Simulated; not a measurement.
Reactions of C2H9AlOSi, SMILES `[CH3][AlH][O][SiH2]C`.

Calculated with an electronic-structure code (gas phase, PBE0-D4/def2-TZVP geometries, no zero-point term in ΔE). CCSD(T)/CBS is the MP2 limit (def2-TZVPP, def2-QZVPP) plus CCSD(T) − MP2 in def2-TZVPP, frozen cores. This one scheme is used for every species. Triplets are unrestricted, without spin–orbit coupling. For As outer-core shells are correlated without core-valence functions, which leaves a few kJ/mol of doubt a bond. Scalar relativity is left out up to krypton. One conformer a species, not always the lowest. Close contacts that the SMILES don't draw, and that count in the energies: S···Al 2.56 Å in `[CH3][AlH][O]CS`.

| reaction | MP2/CBS(def2) (kJ/mol) | CCSD(T)/CBS(def2) (kJ/mol) |
| --- | --- | --- |
| `[CH3][AlH][O][SiH2]C` + `OCS` → `[CH3][AlH][O]CS` + `C[SiH2]O` | -1 | 1 |
| `[CH3][AlH][O][SiH2]C` + `FB(S)Cl` → `CSB(F)Cl` + `[CH3][AlH][O][SiH3]` | 53 | 53 |
| `[CH3][AlH][O][SiH2]C` + `BS` → `BS[SiH2]C` + `[CH3][AlH][OH]` | 55 | 59 |
| `[CH3][AlH][O][SiH2]C` + arsine → `C[SiH2][AsH2]` + `[CH3][AlH][OH]` | 81 | 83 |
| `[CH3][AlH][O][SiH2]C` → `CO[CH2][AlH][SiH3]` | 485 | 459 |
| `[CH3][AlH][O][SiH2]C` + `BN[SiH3]` → `BN([SiH3])[SiH2]C` + `[CH3][AlH][OH]` | 63 | 65 |
| `[CH3][AlH][O][SiH2]C` + `[AlH2][B]([SiH3])[SiH3]` → `C[SiH2][B]([AlH2])[SiH3]` + `[CH3][AlH][O][SiH3]` | 7 | 9 |
| `[CH3][AlH][O][SiH2]C` → `C[SiH2][AlH][CH2]O` | 398 | 379 |
| `[CH3][AlH][O][SiH2]C` → `[CH3][AlH][O][SiH3]` + `[CH2]` (triplet) | 497 | 483 |

Largest T1 diagnostic: 0.015, for `BS`.

Wall-clock times of runs on species here (3 to 15 atoms): PBE0-D4/def2-TZVPP single point (19 runs), 0.35 to 7.5 s each on 2 to 4 threads, plus one NVIDIA H100 GPU for one of the runs; PBE0-D4/def2-TZVP vibrational analysis (14 runs), 1.9 s to 3.6 min each on 2 to 4 threads, plus one NVIDIA H100 GPU for one of the runs. They ran on various AMD EPYC, Arm Neoverse and Intel Xeon processors (where recorded). Some hosts and some GPUs were shared, and the program was a development build.
